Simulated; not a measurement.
Reactions of `C[SiH](N)[GeH2][NH2]`.

Calculated with an electronic-structure code (gas phase, PBE0-D4/def2-TZVP geometries, no zero-point term in ΔE). CCSD(T)/CBS is the MP2 limit (def2-TZVPP, def2-QZVPP) plus CCSD(T) − MP2 in def2-TZVPP, frozen cores. This one scheme is used for every species. DFT in def2-TZVPP. For Ge outer-core shells are correlated without core-valence functions, which leaves a few kJ/mol of doubt a bond. Scalar relativity is left out up to krypton. One conformer a species, not always the lowest.

```json
{"reaction": "`C[SiH](N)[GeH2][NH2]` + `[SiH3][NH][GeH3]` → `C[N]([SiH3])[GeH3]` + `N[SiH2][GeH2][NH2]`", "r2SCAN-D4 (eV)": "0.95", "PBE-D4 (eV)": "0.90", "CCSD(T)/CBS(def2) (eV)": "0.94"}
{"reaction": "`C[SiH](N)[GeH2][NH2]` + `CCl` → `[NH2][GeH2][CH2]Cl` + `C[SiH2]N`", "r2SCAN-D4 (eV)": "0.33", "PBE-D4 (eV)": "0.40", "CCSD(T)/CBS(def2) (eV)": "0.26"}
{"reaction": "`C[SiH](N)[GeH2][NH2]` + `B[NH][GeH3]` → `B[N](C)[GeH3]` + `N[SiH2][GeH2][NH2]`", "r2SCAN-D4 (eV)": "0.86", "PBE-D4 (eV)": "0.81", "CCSD(T)/CBS(def2) (eV)": "0.84"}
{"reaction": "`C[SiH](N)[GeH2][NH2]` + `N#CN` → `C[SiH](N)NC#N` + `[NH2][GeH3]`", "r2SCAN-D4 (eV)": "-0.70", "PBE-D4 (eV)": "-0.54", "CCSD(T)/CBS(def2) (eV)": "-0.72"}
{"reaction": "`C[SiH](N)[GeH2][NH2]` + `[NH2][GeH2][OH]` → `[NH2][GeH2][O][GeH2][NH2]` + `C[SiH2]N`", "r2SCAN-D4 (eV)": "-0.49", "PBE-D4 (eV)": "-0.34", "CCSD(T)/CBS(def2) (eV)": "-0.53"}
{"reaction": "`C[SiH](N)[GeH2][NH2]` + H₂ → `C[SiH2]N` + `[NH2][GeH3]`", "r2SCAN-D4 (eV)": "-0.01", "PBE-D4 (eV)": "0.08", "CCSD(T)/CBS(def2) (eV)": "-0.04"}
{"reaction": "`C[SiH](N)[GeH2][NH2]` + NH₃ → `C[SiH](N)N` + `[NH2][GeH3]`", "r2SCAN-D4 (eV)": "-0.51", "PBE-D4 (eV)": "-0.36", "CCSD(T)/CBS(def2) (eV)": "-0.52"}
{"reaction": "`C[SiH](N)[GeH2][NH2]` + `N=CO` → `N=[C](O)[GeH2][NH2]` + `C[SiH2]N`", "r2SCAN-D4 (eV)": "0.31", "PBE-D4 (eV)": "0.38", "CCSD(T)/CBS(def2) (eV)": "0.28"}
```

Largest T1 diagnostic: 0.014, for `N=CO`.

Wall times of runs on species here (2 to 15 atoms): PBE-D4/def2-TZVPP single point (19 runs), 0.1 to 18 s each on 2 to 4 threads, plus one NVIDIA H100 GPU for 2 of the runs; PBE0-D4/def2-TZVP vibrational analysis (13 runs), 0.15 s to 9.5 min each on 2 to 4 threads, plus one NVIDIA H100 GPU for one of the runs. They ran on various AMD EPYC, Arm Neoverse and Intel Xeon processors (where recorded). Some hosts and some GPUs were shared with other jobs. The program was a development build.
